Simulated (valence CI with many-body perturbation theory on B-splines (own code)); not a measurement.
Values are calculated unless marked as measured or tabulated.
Run record, Hs XCVI

Method: configuration interaction combined with many-body perturbation theory (CI+MBPT): three valence electrons over a frozen Dirac-Fock core [Ne], radial functions for each j: 11 s, 11 p, 9 d, 7 f, 5 g, 2 h, 1 i, with the one-electron correlation potential Σ1 (screened to all orders), the two-electron term Σ2, the three-electron term Σ3, Breit, model QED; selected single and double excitations, second order for the rest (own B-spline code, finite nucleus).

Command, and the settings that its task file holds:

```sh
python run_cv.py task.json out
```

```
atom Hs  Z=108  mass_number=269  rms_radius_fm=5.9666
core [Ne]
valence 3s2 3p1
avg = 1
basis = L
breit = 1
cap = 40000
capref = 1200
cscale = 1
de = 0.0
dress = 0
eps = 2e-08
h = 0.27
hh = 1
l2 = 3
lcore = 6
maxit = 60
n2 = 5
natural = 1
nlev = 60
nno = [7, 7, 6, 5, 4, 2, 1]
nroot = 26
nsp = [4, 4, 3, 2, 1, 0, 0]
pt2 = 1
qed = 1
rpa = 1
s1 = 1
s2 = 1
s3 = 1
screen = 1
tol = 2e-05
```

It took 98 s on 1 thread of Arm Neoverse V2, on a shared host.

Log. The first blocks belong to the next ion, which gives the ionisation energy. Fields: 2J, parity (1 odd), roots, reference size, generating configurations, candidates as configurations/state functions, variational space P, stored matrix elements, Davidson steps; e2 is the range of second-order energies in hartree. The first line gives the box (bohr), its intervals, the orbitals and the steps of their self-consistent field. Window is the range of levels sought, series limit the energy at which the first omitted orbital would enter, core excitation an estimate of the first excitation out of the core, left out the lowest levels not solved, and shifts from estimates the range by which levels moved from their first estimate, all in cm⁻¹.

```
rmax 1.2 intervals 53 orbitals 81 references ['3s2 3p', '3s2 3d', '3s 3p2', '3s 3p 3d', '3p3'] scf 2 t 0.8
2J=0 par=0 roots 2 ref 20 generators 2 cand 362/362 P 377/377 nnz 0 it 0
2J=0 par=0 roots 2 ref 20 generators 2 cand 5/5 P 380/380 nnz 0 it 0
   second order: generators 4 cand 2/2 e2 -0.00000 -0.00000
2J=0 par=1 roots 2 ref 16 generators 2 cand 314/314 P 310/310 nnz 0 it 0
2J=0 par=1 roots 2 ref 16 generators 2 cand 20/20 P 326/326 nnz 0 it 0
   second order: generators 2 cand 4/4 e2 -0.00000 -0.00000
reference levels 688, estimated 131, window 51568356 1/cm; series limit 113203808, core excitation 139915091
2J=1 par=1 roots 9 ref 69 generators 8 cand 3706/5654 P 4220/6369 nnz 5.1e+06 it 5
2J=1 par=1 roots 9 ref 69 generators 9 cand 1209/1853 P 4835/7352 nnz 6.8e+06 it 4
   second order: generators 12 cand 1288/1816 e2 -0.00000 -0.00000
2J=1 par=0 roots 9 ref 57 generators 8 cand 3715/5690 P 4278/6539 nnz 5.4e+06 it 5
2J=1 par=0 roots 9 ref 57 generators 9 cand 1191/1708 P 4845/7416 nnz 7e+06 it 4
   second order: generators 12 cand 624/831 e2 -0.00000 -0.00000
2J=3 par=1 roots 13 ref 108 generators 9 cand 5397/11387 P 3885/7999 nnz 8.5e+06 it 5
2J=3 par=1 roots 13 ref 108 generators 14 cand 2790/5995 P 5545/11827 nnz 1.8e+07 it 5
   second order: generators 14 cand 1130/2167 e2 -0.00001 -0.00000
2J=3 par=0 roots 13 ref 84 generators 9 cand 5421/11391 P 3804/8000 nnz 8.5e+06 it 5
2J=3 par=0 roots 13 ref 84 generators 11 cand 2888/5975 P 5674/12186 nnz 1.9e+07 it 5
   second order: generators 14 cand 1018/1789 e2 -0.00001 -0.00000
2J=5 par=0 roots 12 ref 78 generators 9 cand 5999/14168 P 3488/8000 nnz 8.7e+06 it 5
2J=5 par=0 roots 12 ref 78 generators 10 cand 3698/8745 P 5749/13896 nnz 2.5e+07 it 5
   second order: generators 14 cand 2871/7341 e2 -0.00001 -0.00000
2J=5 par=1 roots 11 ref 100 generators 7 cand 6011/14123 P 3497/8000 nnz 8.7e+06 it 5
2J=5 par=1 roots 11 ref 100 generators 10 cand 3642/8721 P 5481/13213 nnz 2.3e+07 it 5
   second order: generators 12 cand 3130/8012 e2 -0.00001 -0.00000
2J=7 par=1 roots 6 ref 70 generators 4 cand 5686/13861 P 3410/8000 nnz 8.9e+06 it 4
2J=7 par=1 roots 6 ref 70 generators 6 cand 3404/8427 P 4788/11614 nnz 1.8e+07 it 4
   second order: generators 9 cand 3508/10008 e2 -0.00001 -0.00001
2J=7 par=0 roots 6 ref 46 generators 4 cand 5671/13839 P 3268/7999 nnz 9.4e+06 it 4
2J=7 par=0 roots 6 ref 46 generators 6 cand 3556/8386 P 4846/12034 nnz 2e+07 it 5
   second order: generators 10 cand 4828/14010 e2 -0.00001 -0.00000
2J=9 par=1 roots 3 ref 34 generators 3 cand 4703/11403 P 2874/6737 nnz 7.2e+06 it 4
2J=9 par=1 roots 3 ref 34 generators 4 cand 3003/7200 P 3686/8812 nnz 1.2e+07 it 4
   second order: generators 4 cand 2191/5125 e2 -0.00002 -0.00001
2J=9 par=0 roots 3 ref 23 generators 3 cand 4687/11434 P 2886/6753 nnz 7.7e+06 it 4
2J=9 par=0 roots 3 ref 23 generators 3 cand 3031/7204 P 3672/8731 nnz 1.2e+07 it 4
   second order: generators 5 cand 3689/10258 e2 -0.00002 -0.00000
left out: unestimated 74858003, estimated 57922902, shifts from estimates -20 to 42
operators 0.7
```

The Davidson iterations converged.

No measured spectrum was set against this ion. As an estimate, large intervals hold to a few tenths of a per cent, small ones and those within an open d or f shell to about a per cent.

```yaml
Valence_energy: -1997.592 hartree
Ionisation_energy: "17711 eV (NIST: 17700 ± 400 eV (theoretical))"
Reference_configurations_for_the_orbitals: 3s2 3p, 3s2 3d, 3s 3p2, 3s 3p 3d, 3p3
Radial_orbitals: 81
Box_radius: 1.194 bohr
Largest_variational_space: 13896
Lowest_levels: (3s^2 3p1/2) J=1/2 0.00, (3s 3p1/2^2) J=1/2 2554.1, (3s^2 3p3/2) J=3/2 19870, (3s 3p1/2 3p3/2) J=3/2 [a] 21978, (3s 3p1/2 3p3/2) J=5/2 22228, (3s 3p1/2 3p3/2) J=3/2 [b] 22404, (3s 3p1/2 3p3/2) J=1/2 22627, (3s^2 3d3/2) J=3/2 23044, (3s 3p1/2 3d3/2) J=3/2 [a] 24699, (3s 3p1/2 3d3/2) J=5/2 24970, (3p1/2^2 3p3/2) J=3/2 25012, (3s 3p1/2 3d3/2) J=1/2 25370, (3s 3p1/2 3d3/2) J=3/2 [b] 25576, (3s^2 3d5/2) J=5/2 26569 × 10³ cm⁻¹
```

Levels are named by their leading jj configuration (3d3/2^4 stands for four electrons in 3d with j = 3/2), which in mixed levels can hold well under half, so a name can repeat and another be missing. Letters in brackets count levels of one name in rising energy.
